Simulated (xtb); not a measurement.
xtb input (GFN2-xTB):

```bash
xtb mol.xyz --gfn 2 --ohess tight --chrg 1 --uhf 0
```
mol.xyz:
```
2

Cd    -0.84274259    -0.64510144    -0.73062315
I      0.83825301     0.68659590     0.67785299
```

Output:

```
-----------------------------------------------------------
     |                   =====================                   |
     |                           x T B                           |
     |                   =====================                   |
     |                         S. Grimme                         |
     |          Mulliken Center for Theoretical Chemistry        |
     |                    University of Bonn                     |
      -----------------------------------------------------------

   xtb is free software: you can redistribute it and/or modify it under
   the terms of the GNU Lesser General Public License as published by
   the Free Software Foundation, either version 3 of the License, or
   (at your option) any later version.

   xtb is distributed in the hope that it will be useful,
   but WITHOUT ANY WARRANTY; without even the implied warranty of
   MERCHANTABILITY or FITNESS FOR A PARTICULAR PURPOSE.  See the
   GNU Lesser General Public License for more details.

   Cite this work as:
   * C. Bannwarth, E. Caldeweyher, S. Ehlert, A. Hansen, P. Pracht,
     J. Seibert, S. Spicher, S. Grimme, WIREs Comput. Mol. Sci., 2020, 11,
     e01493. DOI: 10.1002/wcms.1493

   for GFN2-xTB:
   * C. Bannwarth, S. Ehlert and S. Grimme., J. Chem. Theory Comput., 2019,
     15, 1652-1671. DOI: 10.1021/acs.jctc.8b01176
   for GFN1-xTB:
   * S. Grimme, C. Bannwarth, P. Shushkov, J. Chem. Theory Comput., 2017,
     13, 1989-2009. DOI: 10.1021/acs.jctc.7b00118
   for GFN0-xTB:
   * P. Pracht, E. Caldeweyher, S. Ehlert, S. Grimme, ChemRxiv, 2019, preprint.
     DOI: 10.26434/chemrxiv.8326202.v1
   for GFN-FF:
   * S. Spicher and S. Grimme, Angew. Chem. Int. Ed., 2020, 59, 15665-15673.
     DOI: 10.1002/anie.202004239

   for ALPB and GBSA implicit solvation:
   * S. Ehlert, M. Stahn, S. Spicher, S. Grimme, J. Chem. Theory Comput.,
     2021, 17, 4250-4261. DOI: 10.1021/acs.jctc.1c00471

   for ddCOSMO and CPCM-X implicit solvation:
   * M. Stahn, S. Ehlert, S. Grimme, J. Phys. Chem. A,
     2023, XX, XXXX-XXXX. DOI: 10.1021/acs.jpca.3c04382

   for DFT-D4:
   * E. Caldeweyher, C. Bannwarth and S. Grimme, J. Chem. Phys., 2017,
     147, 034112. DOI: 10.1063/1.4993215
   * E. Caldeweyher, S. Ehlert, A. Hansen, H. Neugebauer, S. Spicher,
     C. Bannwarth and S. Grimme, J. Chem. Phys., 2019, 150, 154122.
     DOI: 10.1063/1.5090222
   * E. Caldeweyher, J.-M. Mewes, S. Ehlert and S. Grimme, Phys. Chem. Chem. Phys.
     2020, 22, 8499-8512. DOI: 10.1039/D0CP00502A

   for sTDA-xTB:
   * S. Grimme and C. Bannwarth, J. Chem. Phys., 2016, 145, 054103.
     DOI: 10.1063/1.4959605

   in the mass-spec context:
   * V. Asgeirsson, C. Bauer and S. Grimme, Chem. Sci., 2017, 8, 4879.
[...]
Writing topology from bond orders to xtbtopo.mol

molecular dipole:
                 x           y           z       tot (Debye)
 q only:       -0.334      -0.222      -0.326
   full:       -1.694      -1.300      -1.466       6.583
molecular quadrupole (traceless):
                xx          xy          yy          xz          yz          zz
 q only:        0.836       2.957      -0.595       3.173       2.493      -0.242
  q+dip:        0.981       3.407      -0.840       3.836       2.945      -0.141
   full:        0.705       2.429      -0.656       2.801       2.125      -0.049

           -------------------------------------------------
Molecule has the following symmetry elements: (Cinf) (sigma)
It seems to be the Cinfv point group
          |                Geometry Summary                 |
           -------------------------------------------------

      molecular mass/u    :      239.3160297
   center of mass at/Å    :        0.0484608       0.0609161       0.0160996
  moments of inertia/u·Å² :       -0.5365048E-13   0.3894056E+03   0.3894056E+03
rotational constants/cm⁻¹ :       -0.3142121E+15   0.4329067E-01   0.4329067E-01

 * 1 selected distances

     #   Z          #   Z                                           value/Å
     0   0          0   0                                         0.0000000 (max)

 * 0 distinct bonds (by element types)

   Z      Z             #   av. dist./Å        max./Å        min./Å

           -------------------------------------------------
          |               Frequency Printout                |
           -------------------------------------------------
 vibrational frequencies (cm⁻¹)
eigval :        0.00     0.00     0.00     0.00     0.00   246.93
 reduced masses (amu)
   1:119.22   2:119.22   3:120.10   4:120.10   5:120.10   6:119.22
 IR intensities (km·mol⁻¹)
   1:  5.23   2:  5.23   3:  4.07   4:  4.07   5:  4.07   6:  3.33
 Raman intensities (Ä⁴*amu⁻¹)
   1:  0.00   2:  0.00   3:  0.00   4:  0.00   5:  0.00   6:  0.00
 output can be read by thermo (or use thermo option).
 writing <g98.out> molden fake output.
 recommended (thermochemical) frequency scaling factor: 1.0
           -------------------------------------------------
          |             Thermodynamic Functions             |
           -------------------------------------------------

cin symmetry found (for desy threshold:  0.10E+00) used in thermo

          ...................................................
          :                      SETUP                      :
          :.................................................:
          :  # frequencies                           1      :
          :  # imaginary freq.                       0      :
          :  linear?                              true      :
          :  only rotor calc.                    false      :
          :  symmetry                              cin      :
          :  rotational number                       1      :
          :  scaling factor                  1.0000000      :
          :  rotor cutoff                   50.0000000 cm⁻¹ :
          :  imag. cutoff                  -20.0000000 cm⁻¹ :
          :.................................................:

    mode    ω/cm⁻¹     T·S(HO)/kcal·mol⁻¹    T·S(FR)/kcal·mol⁻¹   T·S(vib)
   ------------------------------------------------------------------------
       1    246.93    -0.52247 ( 99.83%)    -0.58335 (  0.17%)    -0.52258
   ------------------------------------------------------------------------

   temp. (K)  partition function   enthalpy   heat capacity  entropy
                                   cal/mol     cal/K/mol   cal/K/mol   J/K/mol
 298.15  VIB   1.44                  307.991      1.767      1.753
         ROT  0.479E+04              592.502      1.987     18.827
         INT  0.687E+04              900.492      3.754     20.579
         TR   0.358E+28             1481.254      4.968     42.300
         TOT                        2381.7463     8.7220    62.8792   263.0866

       T/K    H(0)-H(T)+PV         H(T)/Eh          T*S/Eh         G(T)/Eh
   ------------------------------------------------------------------------
    298.15    0.379555E-02    0.435810E-02    0.298759E-01   -0.255178E-01
   ------------------------------------------------------------------------

         :::::::::::::::::::::::::::::::::::::::::::::::::::::
         ::                  THERMODYNAMIC                  ::
         :::::::::::::::::::::::::::::::::::::::::::::::::::::
         :: total free energy          -3.959341067217 Eh   ::
         ::.................................................::
         :: total energy               -3.933823229408 Eh   ::
         :: zero point energy           0.000562549048 Eh   ::
         :: G(RRHO) w/o ZPVE           -0.026080386857 Eh   ::
Note: The following floating-point exceptions are signalling: IEEE_DENORMAL
normal termination of xtb
         :: G(RRHO) contrib.           -0.025517837809 Eh   ::
         :::::::::::::::::::::::::::::::::::::::::::::::::::::

optimized geometry written to: xtbopt.xyz

           -------------------------------------------------
          | TOTAL ENERGY               -3.933823229408 Eh   |
          | TOTAL ENTHALPY             -3.929465126049 Eh   |
          | TOTAL FREE ENERGY          -3.959341067217 Eh   |
          | GRADIENT NORM               0.000103622577 Eh/α |
          | HOMO-LUMO GAP               2.158057444571 eV   |
           -------------------------------------------------

------------------------------------------------------------------------
------------------------------------------------------------------------
 total:
 SCF:
 ANC optimizer:
 analytical hessian:
```
